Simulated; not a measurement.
Molecular dynamics of F3HSi

Input:

```yaml
crystal:
  periodic: [false, false, false]
  atoms:
    - { symbol: Si, position_ang: [0.026892, 0.0, -0.0091] }
    - { symbol: F, position_ang: [-0.014603, 0.0, 1.614879] }
    - { symbol: H, position_ang: [1.412768, 0.0, -0.49889] }
    - { symbol: F, position_ang: [-0.773028, 1.314048, -0.531045] }
    - { symbol: F, position_ang: [-0.773028, -1.314048, -0.531045] }
basis:
  gaussian: { orbitals: cc-pVDZ }
hamiltonian:
  xc: b3lyp
  dispersion: d4
md:
  timestep: 0.5
  n_steps: 250
  ensemble: nvt_nose_hoover
  temperature: 500.0
  initial_velocities: maxwell_boltzmann
  seed: 162218
  masses: [{ species: H, mass: 2.014 }]
```

Run as:

```bash
$ dft run input.yaml --threads 1 --pin off --max-ram 2048MiB --backend cpu --events-out ev --progress --plain --runs-dir out
```

It starts from a relaxed structure.

Output, in part (one step line in 5, the closing report, with atoms numbered from 0):

```
md step     0: t =     0.00 fs  T =   500.0 K  F+E_penalty+E_count = -16049.76012734 eV  E_kin = 0.193890 eV  conserved = -16049.56623734 eV  (23 SCF iters)
md step     5: t =     2.50 fs  T =   431.4 K  F+E_penalty+E_count = -16049.73346879 eV  E_kin = 0.167281 eV  conserved = -16049.56619082 eV  (28 SCF iters)
md step    10: t =     5.00 fs  T =   274.2 K  F+E_penalty+E_count = -16049.67236823 eV  E_kin = 0.106326 eV  conserved = -16049.56607161 eV  (22 SCF iters)
md step    15: t =     7.50 fs  T =   143.1 K  F+E_penalty+E_count = -16049.62138471 eV  E_kin = 0.055492 eV  conserved = -16049.56597854 eV  (22 SCF iters)
md step    20: t =    10.00 fs  T =   126.6 K  F+E_penalty+E_count = -16049.61492343 eV  E_kin = 0.049096 eV  conserved = -16049.56599194 eV  (22 SCF iters)
md step    25: t =    12.50 fs  T =   213.7 K  F+E_penalty+E_count = -16049.64863243 eV  E_kin = 0.082878 eV  conserved = -16049.56608424 eV  (22 SCF iters)
md step    30: t =    15.00 fs  T =   316.9 K  F+E_penalty+E_count = -16049.68838706 eV  E_kin = 0.122890 eV  conserved = -16049.56616919 eV  (22 SCF iters)
md step    35: t =    17.50 fs  T =   350.8 K  F+E_penalty+E_count = -16049.70105698 eV  E_kin = 0.136031 eV  conserved = -16049.56619665 eV  (28 SCF iters)
md step    40: t =    20.00 fs  T =   286.0 K  F+E_penalty+E_count = -16049.67536169 eV  E_kin = 0.110904 eV  conserved = -16049.56615397 eV  (22 SCF iters)
md step    45: t =    22.50 fs  T =   164.3 K  F+E_penalty+E_count = -16049.62765650 eV  E_kin = 0.063706 eV  conserved = -16049.56605922 eV  (22 SCF iters)
md step    50: t =    25.00 fs  T =    77.6 K  F+E_penalty+E_count = -16049.59372403 eV  E_kin = 0.030097 eV  conserved = -16049.56598115 eV  (22 SCF iters)
md step    55: t =    27.50 fs  T =   100.2 K  F+E_penalty+E_count = -16049.60227189 eV  E_kin = 0.038836 eV  conserved = -16049.56599563 eV  (22 SCF iters)
md step    60: t =    30.00 fs  T =   218.8 K  F+E_penalty+E_count = -16049.64791503 eV  E_kin = 0.084847 eV  conserved = -16049.56609385 eV  (21 SCF iters)
md step    65: t =    32.50 fs  T =   340.8 K  F+E_penalty+E_count = -16049.69437298 eV  E_kin = 0.132142 eV  conserved = -16049.56618982 eV  (22 SCF iters)
md step    70: t =    35.00 fs  T =   372.4 K  F+E_penalty+E_count = -16049.70538307 eV  E_kin = 0.144397 eV  conserved = -16049.56621501 eV  (28 SCF iters)
md step    75: t =    37.50 fs  T =   287.8 K  F+E_penalty+E_count = -16049.67131256 eV  E_kin = 0.111615 eV  conserved = -16049.56615300 eV  (23 SCF iters)
md step    80: t =    40.00 fs  T =   148.6 K  F+E_penalty+E_count = -16049.61636686 eV  E_kin = 0.057633 eV  conserved = -16049.56603111 eV  (23 SCF iters)
md step    85: t =    42.50 fs  T =    71.8 K  F+E_penalty+E_count = -16049.58605496 eV  E_kin = 0.027831 eV  conserved = -16049.56594659 eV  (22 SCF iters)
md step    90: t =    45.00 fs  T =   136.9 K  F+E_penalty+E_count = -16049.61091456 eV  E_kin = 0.053082 eV  conserved = -16049.56599204 eV  (22 SCF iters)
md step    95: t =    47.50 fs  T =   303.4 K  F+E_penalty+E_count = -16049.67451617 eV  E_kin = 0.117659 eV  conserved = -16049.56612303 eV  (22 SCF iters)
md step   100: t =    50.00 fs  T =   446.7 K  F+E_penalty+E_count = -16049.72812018 eV  E_kin = 0.173210 eV  conserved = -16049.56621488 eV  (29 SCF iters)
md step   105: t =    52.50 fs  T =   471.3 K  F+E_penalty+E_count = -16049.73511043 eV  E_kin = 0.182774 eV  conserved = -16049.56620515 eV  (28 SCF iters)
md step   110: t =    55.00 fs  T =   377.5 K  F+E_penalty+E_count = -16049.69622662 eV  E_kin = 0.146369 eV  conserved = -16049.56612137 eV  (22 SCF iters)
md step   115: t =    57.50 fs  T =   241.6 K  F+E_penalty+E_count = -16049.64166765 eV  E_kin = 0.093677 eV  conserved = -16049.56602360 eV  (21 SCF iters)
md step   120: t =    60.00 fs  T =   158.9 K  F+E_penalty+E_count = -16049.60838861 eV  E_kin = 0.061620 eV  conserved = -16049.56596598 eV  (21 SCF iters)
md step   125: t =    62.50 fs  T =   186.4 K  F+E_penalty+E_count = -16049.61803161 eV  E_kin = 0.072295 eV  conserved = -16049.56598919 eV  (21 SCF iters)
md step   130: t =    65.00 fs  T =   303.5 K  F+E_penalty+E_count = -16049.66188412 eV  E_kin = 0.117700 eV  conserved = -16049.56608275 eV  (23 SCF iters)
md step   135: t =    67.50 fs  T =   420.5 K  F+E_penalty+E_count = -16049.70474916 eV  E_kin = 0.163073 eV  conserved = -16049.56617888 eV  (28 SCF iters)
md step   140: t =    70.00 fs  T =   442.0 K  F+E_penalty+E_count = -16049.70989078 eV  E_kin = 0.171401 eV  conserved = -16049.56620359 eV  (28 SCF iters)
md step   145: t =    72.50 fs  T =   340.9 K  F+E_penalty+E_count = -16049.66765318 eV  E_kin = 0.132211 eV  conserved = -16049.56612496 eV  (22 SCF iters)
md step   150: t =    75.00 fs  T =   191.4 K  F+E_penalty+E_count = -16049.60751217 eV  E_kin = 0.074236 eV  conserved = -16049.56599105 eV  (21 SCF iters)
md step   155: t =    77.50 fs  T =   120.5 K  F+E_penalty+E_count = -16049.57874719 eV  E_kin = 0.046709 eV  conserved = -16049.56592250 eV  (21 SCF iters)
md step   160: t =    80.00 fs  T =   195.3 K  F+E_penalty+E_count = -16049.60659433 eV  E_kin = 0.075742 eV  conserved = -16049.56599060 eV  (22 SCF iters)
md step   165: t =    82.50 fs  T =   356.2 K  F+E_penalty+E_count = -16049.66667694 eV  E_kin = 0.138137 eV  conserved = -16049.56612449 eV  (28 SCF iters)
md step   170: t =    85.00 fs  T =   474.4 K  F+E_penalty+E_count = -16049.70871737 eV  E_kin = 0.183979 eV  conserved = -16049.56620409 eV  (28 SCF iters)
md step   175: t =    87.50 fs  T =   462.9 K  F+E_penalty+E_count = -16049.69976929 eV  E_kin = 0.179516 eV  conserved = -16049.56618408 eV  (28 SCF iters)
md step   180: t =    90.00 fs  T =   328.6 K  F+E_penalty+E_count = -16049.64377196 eV  E_kin = 0.127416 eV  conserved = -16049.56609133 eV  (28 SCF iters)
md step   185: t =    92.50 fs  T =   154.5 K  F+E_penalty+E_count = -16049.57384240 eV  E_kin = 0.059928 eV  conserved = -16049.56597776 eV  (21 SCF iters)
md step   190: t =    95.00 fs  T =    50.3 K  F+E_penalty+E_count = -16049.53241358 eV  E_kin = 0.019508 eV  conserved = -16049.56590581 eV  (19 SCF iters)
md step   195: t =    97.50 fs  T =    88.7 K  F+E_penalty+E_count = -16049.54669686 eV  E_kin = 0.034379 eV  conserved = -16049.56592916 eV  (22 SCF iters)
md step   200: t =   100.00 fs  T =   251.1 K  F+E_penalty+E_count = -16049.60798707 eV  E_kin = 0.097375 eV  conserved = -16049.56604477 eV  (23 SCF iters)
md step   205: t =   102.50 fs  T =   428.3 K  F+E_penalty+E_count = -16049.67289496 eV  E_kin = 0.166095 eV  conserved = -16049.56616920 eV  (28 SCF iters)
md step   210: t =   105.00 fs  T =   496.6 K  F+E_penalty+E_count = -16049.69390213 eV  E_kin = 0.192560 eV  conserved = -16049.56620508 eV  (28 SCF iters)
md step   215: t =   107.50 fs  T =   414.5 K  F+E_penalty+E_count = -16049.65657911 eV  E_kin = 0.160750 eV  conserved = -16049.56611652 eV  (28 SCF iters)
md step   220: t =   110.00 fs  T =   262.4 K  F+E_penalty+E_count = -16049.59345756 eV  E_kin = 0.101760 eV  conserved = -16049.56596369 eV  (22 SCF iters)
md step   225: t =   112.50 fs  T =   184.1 K  F+E_penalty+E_count = -16049.56046724 eV  E_kin = 0.071397 eV  conserved = -16049.56588209 eV  (25 SCF iters)
md step   230: t =   115.00 fs  T =   261.4 K  F+E_penalty+E_count = -16049.58789534 eV  E_kin = 0.101355 eV  conserved = -16049.56594201 eV  (20 SCF iters)
md step   235: t =   117.50 fs  T =   444.8 K  F+E_penalty+E_count = -16049.65479731 eV  E_kin = 0.172497 eV  conserved = -16049.56606808 eV  (23 SCF iters)
md step   240: t =   120.00 fs  T =   609.4 K  F+E_penalty+E_count = -16049.71205328 eV  E_kin = 0.236328 eV  conserved = -16049.56617220 eV  (27 SCF iters)
md step   245: t =   122.50 fs  T =   640.8 K  F+E_penalty+E_count = -16049.71632945 eV  E_kin = 0.248474 eV  conserved = -16049.56619187 eV  (29 SCF iters)
md step   250: t =   125.00 fs  T =   507.5 K  F+E_penalty+E_count = -16049.65745209 eV  E_kin = 0.196816 eV  conserved = -16049.56608095 eV  (24 SCF iters)
Total energy: -16049.65763101 eV, -589.8140390910 hartree
Atom 0 at     0.020895    -0.011460     0.007436 Å, force    -0.101616     1.610028    -1.561540 eV/Å
Atom 1 at     0.000664    -0.014440     1.596852 Å, force    -0.286233     0.052629     1.367828 eV/Å
Atom 2 at     1.452081    -0.013592    -0.375491 Å, force    -0.275411     0.039161    -0.238993 eV/Å
Atom 3 at    -0.794633     1.350339    -0.554742 Å, force     0.862235    -1.476413     0.595158 eV/Å
Atom 4 at    -0.761992    -1.317517    -0.526846 Å, force    -0.198975    -0.225405    -0.162452 eV/Å
Dipole moment:     0.302212    -0.042995    -0.077835 e Å
```

All steps were run. The conserved energy stayed within 0.071 meV per atom of its start (net change 0.031 meV per atom), so the integration is sound. The mean temperature of the second half is 34 % below the set value. A run of 0.12 ps of so small a system gives no equilibrium averages.

The same pairs are bonded in the first frame and the last. Pairs count as bonded within 1.25 times the sum of covalent radii (0.12 Å more for H–H).

Last frame:

```xyz
5
Properties=species:S:1:pos:R:3
Si 0.021 -0.011 0.007
F 0.001 -0.014 1.597
H 1.452 -0.014 -0.376
F -0.795 1.350 -0.555
F -0.762 -1.317 -0.527
```

Run time: 4.4 min on 1 thread of Intel(R) Xeon(R) 6975P-C (Granite Rapids), with other jobs on the host, peak memory 0.14 GiB.
